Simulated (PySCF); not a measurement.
Computed magnetic data of one metal complex (SC-NEVPT2 in the d shell, PySCF, with spin-orbit coupling):

```csv
T / K,χT / cm³ K mol⁻¹,μeff / μB
2,0.723,2.40
5,0.748,2.45
10,0.791,2.52
20,0.876,2.65
30,0.960,2.77
50,1.122,3.00
75,1.298,3.22
100,1.447,3.40
150,1.696,3.68
200,1.904,3.90
250,2.078,4.08
300,2.223,4.22
```

Powder magnetisation at 2 K: 0.31 μB at 0.5 T, 0.58 μB at 1 T, 0.91 μB at 2 T, 1.07 μB at 3 T, 1.20 μB at 5 T, 1.26 μB at 7 T.

Task: Which of these complexes, all computed at model or optimised geometries, gave the data?
A. [Mn(CN)5]2- (d4, trigonal bipyramidal)
B. [Mn(H2O)3]3+ (d4, trigonal planar)
C. [CrCl4]2- (d4, tetrahedral)
D. [Fe(NCO)4]2- (d6, tetrahedral)

Result: B. [Mn(H2O)3]3+ (d4, trigonal planar) has NEVPT2: 2S+1 = 5, 4.22 μB at 300 K, 2.52 μB at 10 K, 1.26 μB at 7 T. The others: [Mn(CN)5]2- (d4, trigonal bipyramidal) has NEVPT2: 2S+1 = 5, 4.89 μB at 300 K, 4.83 μB at 10 K, 3.64 μB at 7 T; [Fe(NCO)4]2- (d6, tetrahedral) has NEVPT2: 2S+1 = 5, 5.17 μB at 300 K, 4.77 μB at 10 K, 3.00 μB at 7 T; [CrCl4]2- (d4, tetrahedral) has NEVPT2: 2S+1 = 5, 4.66 μB at 300 K, 3.22 μB at 10 K, 1.65 μB at 7 T.

The d shell alone is too small an active space for [Mn(CN)5]2- (an active orbital has only 0.68 squared overlap with the free ion's shell): its levels, fitted parameters, g values and moments show what this model gives and aren't sound predictions.

On [Mn(H2O)3]3+: The geometry is a model, and the complex may not exist in this form. The ground state is orbitally degenerate in this regular structure, which would distort (Jahn–Teller), so its moment is that of the undistorted model.

Cost: 4 timed runs behind this (inputs of 5 to 13 atoms) took 13 to 37 s of wall time each, on one thread of various Arm Neoverse processors. The hosts were shared, so the times are rough.
